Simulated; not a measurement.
Effect of the nuclear size on neutral rutherfordium, [Rn] 5f14 6d2 7s2. Calculated with a radial shooting solver on a logarithmic mesh with Libxc functionals: Dirac Kohn-Sham, relativistic LDA (MacDonald-Vosko exchange, VWN5 correlation), spin-unpolarised, spherical densities, finite nucleus; open shells fill j = l - 1/2 first; Fermi nuclear charge, rms radius 5.95 fm. The rms radius is varied about that value; shifts are against it.

rms radius (fm),total energy shift (eV),density at nucleus (e/bohr^3),1s1/2 shift (meV),2s1/2 shift (meV),6s1/2 shift (meV),6p1/2 shift (meV),7s1/2 shift (meV),6d3/2 shift (meV),7p1/2 (empty) shift (meV)
5.0245,-342,1.916e+07,-126000,-24300,-92.1,-4.13,-6.34,4.34,1.35
5.3996,-206,1.813e+07,-75800,-14600,-55.3,-2.49,-3.81,2.61,0.812
5.9532,0,1.683e+07,0.000,0.000,0.000,0.000,0.000,0.000,0.000
6.4056,172,1.592e+07,63200,12200,46.1,2.10,3.17,-2.18,-0.676
6.9831,395,1.49e+07,146000,28000,106,4.87,7.30,-5.01,-1.56

Slopes of the eigenvalues against <r^2> in GHz/fm^2, as finite differences over the two radii next to the reference (eigenvalue slopes, not the field-shift constants of lines): 1s1/2 2830000, 2s1/2 546000, 6s1/2 2070, 6p1/2 93.6, 7s1/2 142, 6d3/2 -97.4, 7p1/2 (empty) -30.3.

Time and hardware: 5 timed runs behind this took 0.32 s of wall time each, on one thread (processor not recorded).
